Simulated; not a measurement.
Question: The mean radii <r> (bohr) of the occupied orbitals of an atom or ion are listed with their occupations. Method: Dirac Kohn-Sham, PBEsol, spin-unpolarised, spherical densities, finite nucleus; Fermi nuclear charge, rms radius of each element as measured or else 0.836 A^(1/3) + 0.57 fm; computed with a radial shooting solver on a logarithmic mesh with Libxc functionals.

orbital  occ.      <r>
1s1/2       2  0.01345
2s1/2       2  0.05563
2p1/2       2  0.04495
2p3/2       4  0.05531
3s1/2       2   0.1449
3p1/2       2   0.1359
3p3/2       4   0.1546
3d3/2       4   0.1332
3d5/2       6   0.1387
4s1/2       2   0.3147
4p1/2       2   0.3126
4p3/2       4   0.3494
4d3/2       4   0.3457
4d5/2       6   0.3567
4f5/2       6   0.3449
4f7/2       8   0.3503
5s1/2       2   0.6540
5p1/2       2   0.6794
5p3/2       4   0.7591
5d3/2       4   0.8493
5d5/2       6   0.8779
6s1/2       2    1.455
6p1/2       2    1.630
6p3/2       4    1.873
5f5/2       5    1.445

Name the element and its charge. Open shells, if any, fill j = l - 1/2 first.

Answer: Z = 93, neptunium, charge +2: Np2+ in [Rn] 5f5. The 1s radius gives Z: for a bare nucleus <r> = (2 gamma + 1)/(2Z) with gamma = sqrt(1 - (Z/c)^2), 0.01327 bohr for Z = 93, and screening makes it slightly larger (0.01345 here). The occupations add up to 91, and the charge is Z minus that.

The run behind this took 0.18 s on one thread (processor not recorded).
